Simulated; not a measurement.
Rn VII, configuration [Hg] (the NIST ground configuration).

Calculated with a radial shooting solver on a logarithmic mesh with Libxc functionals: scalar-relativistic Kohn-Sham, LDA (Slater exchange, VWN5 correlation), spin-polarised, spherical densities, finite nucleus; Fermi nuclear charge, rms radius 5.6915 fm.

Energy parts (Ry):
total: -47054.7099
kinetic: 53904.1719
electron-nucleus: -117620.9059
Hartree: 17472.0863
exchange-correlation: -810.0623

Orbitals (lengths in bohr, moments of r in powers of bohr; <r^-3> diverges for s and p1/2; r(max) is where P^2 peaks; r(90%) holds 90 % of the orbital's charge):
[
 {"orbital": "1s", "occ.": "2", "eigenvalue (Ry)": "-7243.216", "<r^-3>": "-", "<1/r>": "109.1", "r(max)": "0.009136", "r(90%)": "0.0277"},
 {"orbital": "2s", "occ.": "2", "eigenvalue (Ry)": "-1323.522", "<r^-3>": "-", "<1/r>": "25.68", "r(max)": "0.05346", "r(90%)": "0.0986"},
 {"orbital": "2p", "occ.": "6", "eigenvalue (Ry)": "-1124.089", "<r^-3>": "35820", "<1/r>": "22.18", "r(max)": "0.04491", "r(90%)": "0.0948"},
 {"orbital": "3s", "occ.": "2", "eigenvalue (Ry)": "-328.5399", "<r^-3>": "-", "<1/r>": "9.507", "r(max)": "0.1509", "r(90%)": "0.240"},
 {"orbital": "3p", "occ.": "6", "eigenvalue (Ry)": "-272.1200", "<r^-3>": "8460", "<1/r>": "8.502", "r(max)": "0.1520", "r(90%)": "0.248"},
 {"orbital": "3d", "occ.": "10", "eigenvalue (Ry)": "-217.8293", "<r^-3>": "994.8", "<1/r>": "7.948", "r(max)": "0.1239", "r(90%)": "0.233"},
 {"orbital": "4s", "occ.": "2", "eigenvalue (Ry)": "-82.23594", "<r^-3>": "-", "<1/r>": "4.123", "r(max)": "0.3376", "r(90%)": "0.511"},
 {"orbital": "4p", "occ.": "6", "eigenvalue (Ry)": "-63.74717", "<r^-3>": "2142", "<1/r>": "3.679", "r(max)": "0.3578", "r(90%)": "0.552"},
 {"orbital": "4d", "occ.": "10", "eigenvalue (Ry)": "-43.38529", "<r^-3>": "225.7", "<1/r>": "3.318", "r(max)": "0.3622", "r(90%)": "0.592"},
 {"orbital": "4f", "occ.": "14", "eigenvalue (Ry)": "-21.17617", "<r^-3>": "48.07", "<1/r>": "2.953", "r(max)": "0.3202", "r(90%)": "0.638"},
 {"orbital": "5s", "occ.": "2", "eigenvalue (Ry)": "-19.99027", "<r^-3>": "-", "<1/r>": "1.798", "r(max)": "0.7186", "r(90%)": "1.09"},
 {"orbital": "5p", "occ.": "6", "eigenvalue (Ry)": "-14.54973", "<r^-3>": "453.0", "<1/r>": "1.552", "r(max)": "0.7991", "r(90%)": "1.24"},
 {"orbital": "5d", "occ.": "10", "eigenvalue (Ry)": "-8.50070", "<r^-3>": "35.93", "<1/r>": "1.243", "r(max)": "0.9309", "r(90%)": "1.55"},
 {"orbital": "6s", "occ.": "2", "eigenvalue (Ry)": "-6.30120", "<r^-3>": "-", "<1/r>": "0.7770", "r(max)": "1.570", "r(90%)": "2.36"},
 {"orbital": "6p", "occ.": "0", "eigenvalue (Ry)": "-4.90552", "<r^-3>": "87.96", "<1/r>": "0.6596", "r(max)": "1.829", "r(90%)": "2.75"},
 {"orbital": "5f", "occ.": "0", "eigenvalue (Ry)": "-3.48125", "<r^-3>": "2.745", "<1/r>": "0.7268", "r(max)": "1.439", "r(90%)": "2.67"},
 {"orbital": "6d", "occ.": "0", "eigenvalue (Ry)": "-3.32643", "<r^-3>": "6.991", "<1/r>": "0.5190", "r(max)": "2.338", "r(90%)": "3.52"},
 {"orbital": "7s", "occ.": "0", "eigenvalue (Ry)": "-3.01362", "<r^-3>": "-", "<1/r>": "0.4183", "r(max)": "3.102", "r(90%)": "4.34"}
]

The highest occupied level is 6s at -85.732 eV. Summed over all electrons, <r^2> = 31.71 bohr^2, which gives a Langevin (diamagnetic) susceptibility term of -25.1 x 10^-6 cm^3/mol. The electron density at the nucleus is 4.076e+06 e/bohr^3 (large components only).

Run time: the calculation behind this took 15 s of wall time on one thread (processor not recorded).
